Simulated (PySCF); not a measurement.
2-vinylpyridine, C7H7N

Molfile (atoms numbered from 1):
```
C7H7N
     RDKit          3D

 15 15  0  0  0  0  0  0  0  0999 V2000
    2.8536    0.0915    0.4375 C   0  0  0  0  0  0  0  0  0  0  0  0
    1.8240   -0.6909    0.0990 C   0  0  0  0  0  0  0  0  0  0  0  0
    0.4306   -0.2266    0.0317 C   0  0  0  0  0  0  0  0  0  0  0  0
   -0.5922   -1.1157   -0.3320 C   0  0  0  0  0  0  0  0  0  0  0  0
   -1.9035   -0.6550   -0.3893 C   0  0  0  0  0  0  0  0  0  0  0  0
   -2.1580    0.6782   -0.0827 C   0  0  0  0  0  0  0  0  0  0  0  0
   -1.0739    1.4870    0.2686 C   0  0  0  0  0  0  0  0  0  0  0  0
    0.1767    1.0559    0.3253 N   0  0  0  0  0  0  0  0  0  0  0  0
    2.6830    1.1428    0.6842 H   0  0  0  0  0  0  0  0  0  0  0  0
    3.8741   -0.2959    0.4749 H   0  0  0  0  0  0  0  0  0  0  0  0
    1.9898   -1.7446   -0.1489 H   0  0  0  0  0  0  0  0  0  0  0  0
   -0.3519   -2.1555   -0.5655 H   0  0  0  0  0  0  0  0  0  0  0  0
   -2.7162   -1.3296   -0.6700 H   0  0  0  0  0  0  0  0  0  0  0  0
   -3.1692    1.0888   -0.1128 H   0  0  0  0  0  0  0  0  0  0  0  0
   -1.2365    2.5429    0.5167 H   0  0  0  0  0  0  0  0  0  0  0  0
  1  2  2  0
  2  3  1  0
  3  4  2  0
  4  5  1  0
  5  6  2  0
  6  7  1  0
  7  8  2  0
  8  3  1  0
  1  9  1  0
  1 10  1  0
  2 11  1  0
  4 12  1  0
  5 13  1  0
  6 14  1  0
  7 15  1  0
M  END
```

The calculation used quadratic response CAM-B3LYP/aug-cc-pVDZ first hyperpolarisability, Taylor convention, gas phase in PySCF 2.14.0. Geometry: PBE0-D3(BJ)/def2-SVP.

Give the tensor of the second harmonic β(−2ω;ω,ω) at 1907 nm in the axes of these coordinates.

In au, Taylor convention; rows are the first index (the induced dipole):
|  | xx | yy | zz | xy | xz | yz |
| --- | --- | --- | --- | --- | --- | --- |
| x | +50.8 | +15.0 | -16.0 | -64.5 | -5.8 | -1.8 |
| y | -61.8 | +16.9 | +7.1 | +16.1 | -1.4 | +3.2 |
| z | -5.2 | +3.0 | -0.7 | -1.8 | -15.1 | +7.2 |

Norm of βᵢ = ⅓ Σⱼ (βᵢⱼⱼ + βⱼᵢⱼ + βⱼⱼᵢ): 64.7 au, hyper-Rayleigh value 43.7 au.

Run time: the PySCF run behind this (15 atoms in its input) took 62 s on one thread of Arm Neoverse V1, with a peak memory of 0.99 GiB. The host was shared with other jobs, which can slow a run.
